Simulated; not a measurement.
Bh I, 107 electrons, occupied as [Rn] 5f14 6d5 7s2 (the NIST ground configuration). Calculated with a radial shooting solver on a logarithmic mesh with Libxc functionals: scalar-relativistic Kohn-Sham, r2SCAN, spin-polarised, spherical densities, finite nucleus; open shells are filled with parallel spins first (spin-orbit coupling, left out, can overturn this in heavy ions); meta-GGA in the generalised Kohn-Sham scheme; Fermi nuclear charge, rms radius 5.97 fm (estimated from 0.836 A^(1/3) + 0.57 fm).

Radial electron density D(r) = 4 pi r^2 rho(r):

r (bohr)  D(r) (e/bohr)   spin D(r)
0.001036          53.43    0.000187
0.001216          62.92    0.000215
0.001427          73.53    0.000244
0.001675          85.19    0.000271
0.001949          97.07    0.000293
0.002288          110.1    0.000307
0.002685          123.3    0.000306
0.00315           136.0    0.000280
0.003697          147.3    0.000218
0.004339          156.5    0.000105
0.005051          162.3  -0.0000669
0.005927          164.7   -0.000335
0.006956          163.0   -0.000713
0.008162          157.8    -0.00121
0.009579          150.3    -0.00182
0.01124           143.3    -0.00247
0.01309           139.9    -0.00301
0.01536           142.9    -0.00320
0.01802           154.6    -0.00245
0.02115           174.1    0.000133
0.02482           196.8     0.00593
0.02889           214.3      0.0160
0.0339            220.9      0.0331
0.03979           212.2      0.0577
0.04669           193.2      0.0882
0.05479           177.0       0.118
0.0643            176.9       0.136
0.07485           193.4       0.129
0.08784           214.1      0.0881
0.1031            216.4      0.0246
0.121             192.2     -0.0238
0.142             159.0    -0.00961
0.1666            145.1      0.0808
0.1939            155.8       0.183
0.2276            167.9       0.209
0.2671            152.8       0.112
0.3134            113.0     0.00207
0.3678            77.08      0.0567
0.4282            64.26       0.285
0.5025            65.55       0.481
0.5897            63.91       0.365
0.692             53.31      0.0167
0.812             39.77      -0.132
0.9529            28.82       0.286
1.109             21.29        1.17
1.302             15.14        2.22
1.528             10.27        2.91
1.793             6.768        2.99
2.104             4.503        2.54
2.469             3.036        1.84
2.874             2.033        1.15
3.373             1.226       0.589
3.958            0.6480       0.241
4.645            0.2902      0.0732
5.451            0.1071      0.0136
6.397           0.03181    0.000148
7.447          0.008006   -0.000840
8.739          0.001436   -0.000300
10.26         0.0001898  -0.0000567

D(r) has 5 maxima, at r = 0.00602, 0.0336, 0.0967, 0.229, 0.531 bohr, and minima at 0.0133, 0.0594, 0.165, 0.446 bohr, inside which lie 1.78, 10.57, 30.20, 62.91 electrons.

Cost: the calculation behind this needed 0.47 s of wall time on one thread (processor not recorded).
